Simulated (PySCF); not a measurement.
AlH2, charge +1. Atoms are numbered in the order given.

```xyz
3

Al     0.0000     0.0000     0.0000
H      0.0000     0.0000    -1.5479
H      0.0000     0.0000     1.5479
```
Charge +1, spin multiplicity 1.

Geometry optimised at ωB97X-D3(BJ)/def2-TZVPD. The multiplicity is an assumed one; other spin states were not compared. The isomer is the one that the SMILES or the coordinates give; other isomers of the formula were not compared.

Calculation: ωB97X/def2-TZVPD (PySCF).

Mulliken values depend strongly on the basis, most of all with diffuse functions as here. ESP charges are fitted to the potential on shells at 1.4 to 2.0 van der Waals radii. Atomic charges (e):

| atom | Mulliken | IAO | meta-Löwdin | ESP fit |
|---|---|---|---|---|
| Al1 | 0.84 | 1.19 | 1.02 | 1.24 |
| H2 | 0.08 | -0.09 | -0.01 | -0.12 |
| H3 | 0.08 | -0.09 | -0.01 | -0.12 |
